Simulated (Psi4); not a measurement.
## Vertical ionisation from total energies

System: AgF (SMILES [F][Ag]), singlet, geometry from GFN2-xTB (such geometries of metal compounds can be far from the true shape) (core potentials on Ag). Level: HF/def2-SVP in Psi4. Sums are taken with unrounded values, so a last digit can differ.

Total energies at one geometry, open shells unrestricted:

| state | E (Eh) |
|---|---|
| charge +0, multiplicity 1 | -245.42494 |
| charge +1, multiplicity 2 | -245.10154 |
| charge +0, multiplicity 3 | -245.32503 |

Q: Work out the vertical ionisation energy, the singlet-triplet gap.

A: IP = E(+1) - E(0) = 0.32340 Eh × 27.2114 eV/Eh = 8.80 eV. The triplet lies 0.09991 Eh = 2.72 eV above the singlet. All are values of this method in this basis, for the states on which the SCF converged; none is measured.
